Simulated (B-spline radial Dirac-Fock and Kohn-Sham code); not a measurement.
# Magnetic form factor of the 5f shell of Pu⁶⁺

System: Pu⁶⁺ in the configuration [Xe] 4f14 5d10 5f3 6s2 6p5.

The computed values come from a radial finite-basis atomic code: configuration-average Dirac-Fock orbitals. ⟨j_K⟩ is the integral of the 5f radial density with the spherical Bessel function j_K(4πsr), s = sin θ/λ.

```
s (Å⁻¹)     ⟨j0⟩     ⟨j2⟩    ⟨j4⟩    ⟨j6⟩  tabulated ⟨j0⟩
      0   1.0000   0.0000  0.0000  0.0000          1.0005
   0.05   0.9723   0.0110  0.0000  0.0000          0.9735
    0.1   0.8939   0.0414  0.0008  0.0000          0.8969
   0.15   0.7771   0.0844  0.0034  0.0001          0.7826
    0.2   0.6385   0.1309  0.0095  0.0005          0.6467
   0.25   0.4950   0.1728  0.0197  0.0015          0.5053
    0.3   0.3605   0.2039  0.0336  0.0036          0.3718
   0.35   0.2442   0.2215  0.0500  0.0072          0.2551
    0.4   0.1504   0.2253  0.0671  0.0123          0.1596
   0.45   0.0798   0.2174  0.0832  0.0189          0.0864
    0.5   0.0304   0.2005  0.0967  0.0266          0.0340
    0.6  -0.0190   0.1525  0.1132  0.0432         -0.0195
    0.7  -0.0268   0.1014  0.1148  0.0579         -0.0278
    0.8  -0.0158   0.0585  0.1049  0.0678         -0.0154
    0.9   0.0000   0.0278  0.0884  0.0721          0.0009
      1   0.0137   0.0086  0.0696  0.0712          0.0137
    1.1   0.0229  -0.0015  0.0514  0.0664          0.0215
    1.2   0.0274  -0.0051  0.0355  0.0590          0.0254
    1.4   0.0264  -0.0021  0.0130  0.0414          0.0278
    1.6   0.0189   0.0049  0.0019  0.0251               –
```

Radial moments of the shell: ⟨r²⟩ = 1.523, ⟨r⁴⟩ = 3.941, ⟨r⁶⟩ = 16.02 in powers of bohr. Tabulated ⟨j0⟩: the fit in Brown, International Tables for Crystallography C, 4.4.5, itself from free-ion calculations whose configuration may differ.
